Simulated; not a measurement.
Input (RI-MP2/def2-TZVPP): A basis named .json is the Basis Set Exchange file of that set.

Input:
```yaml
crystal:
  periodic: [false, false, false]
  atoms:
    - {symbol: B, position_ang: [0.77817726, -0.09474492, -0.01515003]}
    - {symbol: N, position_ang: [-0.52344474, 0.06373063, 0.01019074]}
    - {symbol: H, position_ang: [1.93787378, -0.23594071, -0.03772771]}
    - {symbol: H, position_ang: [-0.97808876, 0.97067254, 0.12878220]}
    - {symbol: H, position_ang: [-1.18655813, -0.70712167, -0.08663953]}
basis:
  gaussian:
    orbitals: def2-TZVPP
    fitting: {mean_field: def2-universal-jkfit, correlation: def2-TZVPP-RIFIT.json}
total_charge: 1
magnetization: {spin_polarized: false}
correlation: {method: mp2, electrons: outside_noble_gas}
```

End of the output:

```
WARN dft: RAYON_NUM_THREADS=1 ignored (pool sized by the plan → 1); use --threads N
Functional definition: HF
integrals: 0.02 GiB planned
206 factors; integrals over basis functions are off by at most 9.0e-1 eV
242 factors; integrals over basis functions are off by at most 6.9e-1 eV
mean field: 0.12 GiB planned
mean field evaluation 1: about -2188.4472 eV, gradient 5.7e1 eV
mean field evaluation 2: about -2192.5356 eV, gradient 3.3e1 eV
mean field evaluation 4: about -2194.6073 eV, gradient 6.5e-1 eV
mean field evaluation 8: about -2194.6098 eV, gradient 2.9e-6 eV
mean field -2194.60976101 eV, -80.6504211572 hartree, gradient 2.9e-6 eV, S^2 0.000000; 0 other end points of the search recorded, 0 dependent functions left out
2 core orbitals not correlated
reference -2194.60976101 eV, -80.6504211572 hartree; 5, 5 occupied and 97, 97 virtual orbitals, 242 factors
second order -7.66503166 eV of doubles, -0.00000000 eV of singles
Total energy: -2202.27479267 eV, -80.9321058750 hartree
```
